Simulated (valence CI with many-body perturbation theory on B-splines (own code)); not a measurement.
# Questions on Ra22+

Method: valence CI with perturbative core correlation (CI+MBPT): six valence electrons over a frozen Dirac-Fock core [Kr] 4d10 4f14, a basis of 9 s, 9 p, 8 d, 6 f, 3 g, 1 h functions for each j, with the one-electron correlation potential Σ1 (screened to all orders), the two-electron term Σ2, the three-electron term Σ3, Breit, model QED; selected single and double excitations, second order for the rest, scaled by the run's own slope (own B-spline code, finite nucleus).

No measured spectrum was set against this ion. As an estimate, levels hold to about 250 cm⁻¹ or 0.2 % of their energy and the worst to 1 %, as in measured heavy ions of charge 2 to 7; those with d or f electrons hold less well. Among the levels kept, up to 270 cm⁻¹ of a level comes from second order outside the variational space, and about a tenth of that is noise between levels of different J, which matters for small intervals. The list stops below the first excitations out of the core.

Levels are named by their leading jj configuration (3d3/2^4 stands for four electrons in 3d with j = 3/2), which in mixed levels can hold well under half, so a name can repeat and another be missing.

Rates and lifetimes use the calculated energies. Strong lines usually hold to 10 to 20 %, long lifetimes can be off by a factor of two.

(1) What is the ground level?

(2) Where does the other parity begin?

(3) Name the longest-lived excited levels whose lifetime is computed, and their main decay.

(4) Among levels below 105.487 eV, which E1 lines absorb most strongly from the ground level?

(5) What is the ionisation energy?

Results:

(1) (5s^2 5p1/2^2 5p3/2^2) J=2, composition 69 % 5s2 5p4 3P + 30 % 5s2 5p4 1D, g = 1.348.

(2) At (5s^2 5p1/2^2 5p3/2 5d3/2) J=2, 89.066 eV.

(3) (5s^2 5p1/2^2 5p3/2^2) J=0 at 4.861 eV lives 327 ms, mostly by E2 to (5s^2 5p1/2^2 5p3/2^2) J=2; (5s^2 5p1/2^2 5p3/2 5d5/2) J=4 at 98.468 eV lives 241 μs, mostly by M1 to (5s^2 5p1/2^2 5p3/2 5d3/2) J=3; (5s^2 5p1/2 5p3/2^3) J=2 at 49.802 eV lives 1.55 μs, mostly by M1 to (5s^2 5p1/2^2 5p3/2^2) J=2.

(4) to (5s^2 5p1/2^2 5p3/2 5d5/2) J=2 at 12.67 nm, f = 0.0373; to (5s^2 5p1/2^2 5p3/2 5d3/2) J=2 at 13.92 nm, f = 0.0158; to (5s^2 5p1/2^2 5p3/2 5d3/2) J=1 at 13.72 nm, f = 0.0133.

(5) 611.48 eV; NIST lists 630 ± 30 eV (theoretical).

The calculation behind this took 7.7 min of wall time on one thread of Intel Xeon at 2.3 GHz. The host was shared, so the time is rough.
